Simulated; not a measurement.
Results of a calculation; reference values are marked as such.
Problem. The mean radii <r> (bohr) of the occupied orbitals of an atom or ion are listed with their occupations. Code: a radial shooting solver on a logarithmic mesh with Libxc functionals. Model: scalar-relativistic Kohn-Sham, r2SCAN, spin-polarised, spherical densities, finite nucleus; meta-GGA in the generalised Kohn-Sham scheme; Fermi nuclear charge, rms radius of each element as measured or else 0.836 A^(1/3) + 0.57 fm.

| orbital | occ. | <r> |
|---|---|---|
| 1s down | 1 | 0.01529 |
| 1s up | 1 | 0.01529 |
| 2s up | 1 | 0.06430 |
| 2s down | 1 | 0.06430 |
| 2p up | 3 | 0.05883 |
| 2p down | 3 | 0.05883 |
| 3s up | 1 | 0.1654 |
| 3s down | 1 | 0.1652 |
| 3p up | 3 | 0.1678 |
| 3p down | 3 | 0.1676 |
| 3d up | 5 | 0.1523 |
| 3d down | 5 | 0.1520 |
| 4s up | 1 | 0.3501 |
| 4s down | 1 | 0.3509 |
| 4p up | 3 | 0.3686 |
| 4p down | 3 | 0.3696 |
| 4d up | 5 | 0.3750 |
| 4d down | 5 | 0.3763 |
| 4f up | 6 | 0.3578 |
| 7d up | 1 | 1.687 |

Name the element and its charge. Open shells, if any, are filled with parallel spins first.

Solution. Z = 85, astatine, charge +32: At32+ in [Kr] 4d10 4f6 7d1. The 1s radius gives Z: for a bare nucleus <r> = (2 gamma + 1)/(2Z) with gamma = sqrt(1 - (Z/c)^2), 0.01511 bohr for Z = 85, and screening makes it slightly larger (0.01529 here). The occupations add up to 53, and the charge is Z minus that.

Timing: the run behind this took 0.21 s on one thread (processor not recorded).
